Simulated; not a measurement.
Reactions of AlH₇O₂Si₂ (`O[SiH]([SiH3])[O][AlH2]`).

Calculated with an electronic-structure code (gas phase, PBE0-D4/def2-TZVP geometries, no zero-point term in ΔE). CCSD(T)/CBS is the MP2 limit (def2-TZVPP, def2-QZVPP) plus CCSD(T) − MP2 in def2-TZVPP, frozen cores. This one scheme is used for every species, atoms too. Double bonds are as drawn, so ΔE can hold a change between cis and trans. Functionals use def2-TZVPP. Open shells (•) are unrestricted, without spin–orbit coupling. Spin–orbit coupling would lower the free atoms: a little for Al, O, Si. For Br, Se outer-core shells are correlated without core-valence functions, so the limit isn't a true one: a few kJ/mol of doubt a bond, and 10 to 20 or more in all where bonds break to atoms. Scalar relativity is left out up to krypton. Each species was taken in one conformer, which may not be the lowest.

```csv
reaction,CCSD/CBS(def2) (kJ/mol),ωB97X-V (kJ/mol),MP2/CBS(def2) (kJ/mol)
`O[SiH]([SiH3])[O][AlH2]` + `CC/C=C\Br` → `O[SiH](Br)[O][AlH2]` + `CC/C=C/[SiH3]`,-177,-168,-183
`O[SiH]([SiH3])[O][AlH2]` + HBr → `O[SiH](Br)[O][AlH2]` + SiH₄,-126,-121,-136
`O[SiH]([SiH3])[O][AlH2]` + H₂O → `O[SiH](O)[O][AlH2]` + SiH₄,-133,-131,-136
`O[SiH]([SiH3])[O][AlH2]` + `CC(O)O` → `CC(O)[O][AlH2]` + `O[SiH](O)[SiH3]`,30,27,28
`O[SiH]([SiH3])[O][AlH2]` + `C[SeH]` → `C[Se][AlH2]` + `O[SiH](O)[SiH3]`,41,42,37
`O[SiH]([SiH3])[O][AlH2]` + `[CH3][Al]([OH])[OH]` → `[CH3][Al]([OH])[O][SiH3]` + `O[SiH2][O][AlH2]`,-125,-118,-128
`O[SiH]([SiH3])[O][AlH2]` + `FCCCl` → `O[SiH](F)[SiH3]` + `[AlH2][O]CCCl`,-18,-17,-22
`O[SiH]([SiH3])[O][AlH2]` → Al• + 7 H• + 2 O• + 2 Si•,3968,4016,4054
`O[SiH]([SiH3])[O][AlH2]` + H₂O → `O[SiH](O)[SiH3]` + `[OH][AlH2]`,25,20,24
`O[SiH]([SiH3])[O][AlH2]` + `C1NCS1` → `[SiH3]N1CSC1` + `O[SiH2][O][AlH2]`,-56,-51,-65
```

Q: Give the CCSD(T)/CBS values in the same order. (Estimate.)

A: Computed: -174, -125, -130, 29, 38, -121, -19, 4013, 25, -55 kJ/mol.

Largest T1 diagnostic: 0.018, for Al•.

Wall-clock times of runs on species here (2 to 15 atoms): PBE0-D4/def2-TZVPP single point (22 runs), 0.2 to 4.5 s each on 2 to 4 threads; PBE0-D4/def2-TZVP vibrational analysis (17 runs), 0.8 s to 5 min each on 2 to 4 threads, plus one NVIDIA H100 GPU for one of the runs. They ran on various AMD EPYC, Arm Neoverse and Intel Xeon processors (where recorded). Some hosts and some GPUs were shared, and the program was a development build.
